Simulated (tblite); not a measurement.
C7H9F.
Atom-mapped SMILES: `[CH3:1][C:2]1=[C:3]([F:4])[C@@H:5]2[CH2:6][C@@H:7]2[CH2:8]1` (hydrogens: H9, H10, H11 on C1; H12 on C5; H13, H14 on C6; H15 on C7; H16, H17 on C8)

Structure optimised with GFN2-xTB, isolated species.

Q: What internal coordinates does the optimisation give?

A: 
```tsv
bond	length (Å)
C1–C2	1.489
C2=C3	1.330
C3–F4	1.349
C3–C5	1.478
C5–C6	1.507
C6–C7	1.496
C7–C8	1.520
C2–C8	1.510
C5–C7	1.509
C1–H9, C1–H10, C1–H11	1.089
C5–H12	1.079
C6–H13	1.080
C6–H14	1.079
C7–H15	1.080
C8–H16	1.093
C8–H17	1.093
```

Bonds in one row agree within 0.01 Å and their mean is given. A selection of angles:
```tsv
angle	degrees
C1–C2–C3	128.1
C1–C2–C8	122.0
C3–C2–C8	109.9
C2–C3–F4	125.6
C2–C3–C5	114.0
F4–C3–C5	120.4
C3–C5–C6	114.0
C3–C5–C7	103.9
C6–C5–C7	59.5
C5–C6–C7	60.3
C6–C7–C8	116.6
C5–C7–C6	60.2
C5–C7–C8	107.7
C2–C8–C7	104.4
```

Torsions: C1–C2–C3–F4 2° (synperiplanar); C2–C3–C5–C6 61° (synclinal); C3–C5–C6–C7 -92° (anticlinal); C5–C6–C7–C8 96° (anticlinal); C6–C7–C8–C2 -62° (synclinal); C1–C2–C8–C7 177° (antiperiplanar); C3–C5–C7–C6 110° (anticlinal).

Of the pairs four or more bonds apart, F4···H10 is among the closest relative to their van der Waals radii: 2.66 Å, 100 % of the sum of Bondi's values. The C–C distances run from 1.330 Å (C2=C3, drawn double) to 1.520 Å (C7–C8, drawn single), a spread of 0.190 Å. The 3-membered ring C5–C6–C7 has internal angles of 59.5° to 60.3°. The 5-membered ring C2–C3–C5–C7–C8 has internal angles of 103.9° to 114.0°; it is almost planar, 0.01 Å rms from its mean plane, widest ring torsion 3°.

Point group: C1 (no symmetry element, even within 0.4 Å). Its GFN2-xTB frequencies are all real (lowest 124 cm⁻¹).

These are computed values.

Wall time of the runs with 17 atoms in the input: GFN2-xTB geometry optimisation, 0.42 s; GFN2-xTB harmonic vibrations run, 0.48 s. They ran on one thread of Arm Neoverse V1. Each time covers all that its run computed. The hosts were shared with other jobs.
